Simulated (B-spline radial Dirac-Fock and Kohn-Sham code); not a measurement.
# Photoemission from Hs at Cu Kα (8047.8 eV), detector at θ = 54.7°, φ = 180°

System: the Hs atom in the configuration [Rn] 5f14 6d6 7s2 (predicted ground configuration). Calculated with a radial atomic solver, using Dirac-Hartree-Slater photoionisation with a Latter tail; cross sections with all multipoles, angular parameters from the dipole term and its interference with E2. Thresholds are orbital energies of the model. For linearly polarised light dσ/dΩ = σ/(4π) [1 + β P₂(cos θ) + (δ + γ cos²θ) sin θ cos φ], with θ from the polarisation vector and φ the angle between the beam and the projection of the electron momentum on the plane normal to the polarisation. The dipole factor is 1 + βP₂ and the non-dipole term is the rest of the bracket. Open shells are filled statistically over j.

| subshell | threshold (eV) | σ (kb) | β | γ | δ | dipole factor | non-dipole term | dσ/dΩ (kb/sr) |
| --- | --- | --- | --- | --- | --- | --- | --- | --- |
| 3p3/2 | 6679.2 | 32.9 | 1.01 | 0.27 | 0.057 | 1.001 | -0.121 | 2.31 |
| 3d3/2 | 5963.5 | 45.9 | 0.91 | -0.35 | 0.042 | 1.001 | +0.062 | 3.88 |
| 3d5/2 | 5579.5 | 58.4 | 1.15 | -0.18 | 0.046 | 1.001 | +0.010 | 4.70 |
| 4s | 2601.0 | 2.82 | 1.42 | 0.86 | -0.011 | 1.001 | -0.225 | 0.174 |
| 4p1/2 | 2382.2 | 3.68 | 1.63 | 0.21 | -0.030 | 1.001 | -0.032 | 0.284 |
| 4p3/2 | 1778.3 | 9.52 | 1.57 | -0.05 | 0.010 | 1.001 | +0.006 | 0.763 |
| 4d3/2 | 1432.5 | 9.28 | 1.39 | 0.28 | 0.087 | 1.001 | -0.148 | 0.630 |
| 4d5/2 | 1330.7 | 11.9 | 1.37 | 0.48 | 0.072 | 1.001 | -0.189 | 0.769 |
| 4f5/2 | 874.4 | 3.68 | 1.03 | 1.17 | 0.252 | 1.001 | -0.526 | 0.139 |
| 4f7/2 | 844.7 | 4.38 | 0.98 | 1.23 | 0.257 | 1.001 | -0.544 | 0.159 |
| 5s | 650.6 | 0.910 | 1.47 | 0.58 | -0.013 | 1.001 | -0.148 | 0.0618 |
| 5p1/2 | 554.2 | 1.13 | 1.70 | 0.08 | -0.027 | 1.001 | +0.002 | 0.0901 |
| 5p3/2 | 385.8 | 2.63 | 1.64 | -0.04 | 0.013 | 1.001 | 0.000 | 0.210 |
| 5d3/2 | 243.8 | 2.17 | 1.45 | 0.40 | 0.084 | 1.001 | -0.177 | 0.142 |
| 5d5/2 | 219.3 | 2.73 | 1.39 | 0.59 | 0.070 | 1.001 | -0.217 | 0.170 |
| 5f5/2 | 54.02 | 0.638 | 1.03 | 1.21 | 0.242 | 1.001 | -0.527 | 0.0241 |
| 5f7/2 | 49.23 | 0.747 | 0.97 | 1.26 | 0.248 | 1.001 | -0.545 | 0.0271 |
| 6s | 110.7 | 0.215 | 1.48 | 0.52 | -0.014 | 1.001 | -0.131 | 0.0149 |
| 6p1/2 | 77.63 | 0.235 | 1.72 | 0.06 | -0.026 | 1.002 | +0.006 | 0.0188 |
| 6p3/2 | 45.50 | 0.466 | 1.66 | -0.03 | 0.014 | 1.001 | -0.003 | 0.0370 |
| 6d3/2 | 9.42 | 0.123 | 1.46 | 0.42 | 0.083 | 1.001 | -0.183 | 0.00800 |
| 6d5/2 | 7.21 | 0.138 | 1.39 | 0.61 | 0.070 | 1.001 | -0.222 | 0.00858 |
| 7s | 9.76 | 0.0241 | 1.48 | 0.51 | -0.014 | 1.001 | -0.128 | 0.00168 |
